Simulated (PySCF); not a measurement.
Electron correlation in Se (selenium, neutral)

[Ar] 3d10 4s1 4p5, high-spin 3P determinant (an excited configuration). Computed with PySCF 2.14 in x2c-TZVPPall with one added diffuse shell each of s, p, d type (7s6p5d1f, 57 functions), with the spin-free X2C one-electron Hamiltonian (Gaussian nucleus). Frozen: [Ne]; 24 electrons correlated.

| level | correlation energy (mhartree) |
| --- | --- |
| CCSD | -362.12 |
| (T) | -36.01 |
| CCSD(T) | -398.13 |

Diagnostics: T1 = 0.017, D1 = 0.0686, largest double amplitude 0.235.

A double-excitation amplitude exceeds 0.15, a sign of near-degeneracy.

Cost of the coupled-cluster step: 70 s of wall time on 1 thread of Neoverse-N1 (shared host), for 24 correlated electrons.

This basis was not built for core-valence correlation, so the inner-shell part is incomplete.
